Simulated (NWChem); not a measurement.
# CHClFNOSi; SMILES Cl[Si@@]1(N=CO1)F

```xyz
7

F      1.8563    -0.1414     0.0039
Si     0.2763     0.0315     0.0574
Cl    -0.5744    -1.8119     0.0028
N     -0.3899     1.2569     1.1402
C     -0.7070     1.8293     0.0325
O     -0.3259     1.1362    -1.1172
H     -1.2320     2.7715    -0.1249
```
Atoms are numbered in this order, from 1.

Computed with NWChem. The geometry was optimised at B3LYP/6-31G* (spherical d). Total energies compare along this basis series because the functional is fixed.

```
level            basis functions  energy (Ha)  highest occupied level (eV)  orbital gap (eV)  dipole (D)
---------------  ---------------  -----------  ---------------------------  ----------------  ----------
TPSS/def2-SVP                 97   -1017.9697                        -6.98              5.11        0.95
TPSS/def2-SVPD               145   -1017.9998                          ___              5.17        1.07
TPSS/def2-TZVP               204   -1018.5686                        -7.19              5.20        1.07
TPSS/def2-TZVPP              222   -1018.5691                        -7.19              5.19        1.07
```

Question: What belongs in the gaps?

Answer: 
- TPSS/def2-SVPD, highest occupied level (eV): -7.32
